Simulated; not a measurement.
def2 core potentials replace the inner electrons of In, Sb.

Species: In7Sb7H20 rod of 2 cages (charge 0, multiplicity 1).

Task: Give a relaxed geometry from PBE-D3(BJ)/def2-SVP run with an electronic-structure code.

Result: the end point of this relaxation.
Z-matrix (Å, degrees):
```
Sb
H 1 1.7241
In 1 2.8318 2 103.00
H 3 1.7441 1 118.18 2 55.37
Sb 3 2.8310 4 118.16 1 -127.25
H 5 1.7244 3 102.95 4 -55.11
In 5 2.8313 6 103.10 3 119.86
H 7 1.7437 5 118.12 6 55.55
Sb 7 2.8313 8 118.12 5 -126.92
H 9 1.7244 7 103.10 8 -55.55
In 9 2.8310 10 102.95 7 119.86
H 11 1.7441 9 118.16 10 55.11
Sb 7 2.9448 8 103.04 5 116.54
H 13 1.7213 7 110.71 8 -51.96
H 13 1.7213 14 94.89 7 -114.32
In 13 2.8639 14 104.77 15 -106.69
H 16 1.7370 13 120.64 14 49.62
Sb 16 2.8646 17 120.71 13 -120.22
H 18 1.7213 16 104.57 17 -50.10
H 18 1.7213 19 94.89 16 -106.92
Sb 16 2.8646 17 120.71 13 120.22
H 21 1.7213 16 104.57 17 50.10
H 21 1.7213 22 94.89 16 106.92
In 1 2.9580 2 112.34 11 -120.17
H 24 1.7409 1 103.35 2 -67.68
H 24 1.7409 25 128.34 1 -119.36
Sb 24 2.8787 25 110.74 26 -141.47
H 27 1.7263 24 98.80 25 74.25
In 27 2.8795 28 98.83 24 120.01
H 29 1.7403 27 110.70 28 -74.74
H 29 1.7405 30 128.52 5 119.48
In 27 2.8795 28 98.83 24 -120.01
H 32 1.7403 27 110.70 28 74.74
H 32 1.7405 33 128.52 9 -119.48
```
